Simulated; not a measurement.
CH5NOSW, SMILES `[CH3][W]([NH2])(=[O])=[S]`, relaxed with RKS PBE0-D4/def2-TZVP from a GFN2-xTB geometry. The force threshold is 0.005 eV/Å; the program also tests the step.

The species carries charge 0 and has multiplicity 1. W: def2 effective core potential.

Start:

```xyz
10

C     0.014   -1.418   -0.689
W    -0.543    0.634   -0.145
N     0.857    1.312    1.052
O    -0.741    1.406   -1.628
S    -2.410    0.334    0.949
H    -0.759   -1.884   -1.327
H     0.955   -1.487   -1.264
H     0.131   -2.089    0.182
H     0.830    1.298    2.081
H     1.666    1.892    0.789
```

| step | energy (eV) | largest force (eV/Å) | largest move (Å) |
| --- | --- | --- | --- |
| 1 | -17313.8420 | 2.207 | 0.000 |
| 2 | -17313.9872 | 1.143 | 0.148 |
| 3 | -17314.0513 | 0.507 | 0.051 |
| 4 | -17314.0581 | 0.189 | 0.034 |
| 5 | -17314.0592 | 0.055 | 0.009 |
| 6 | -17314.0594 | 0.023 | 0.006 |
| 7 | -17314.0594 | 0.005 | 0.003 |

End:

```xyz
10

C     0.013   -1.407   -0.668
W    -0.545    0.548   -0.102
N     0.861    1.246    1.016
O    -0.664    1.405   -1.564
S    -2.408    0.355    0.931
H    -0.745   -1.835   -1.329
H     0.967   -1.375   -1.204
H     0.113   -2.046    0.212
H     0.837    1.227    2.026
H     1.571    1.882    0.681
```

It took 25 s on 4 threads of an Arm Neoverse V2 on a shared host, with 0.56 GiB of host memory at the peak.
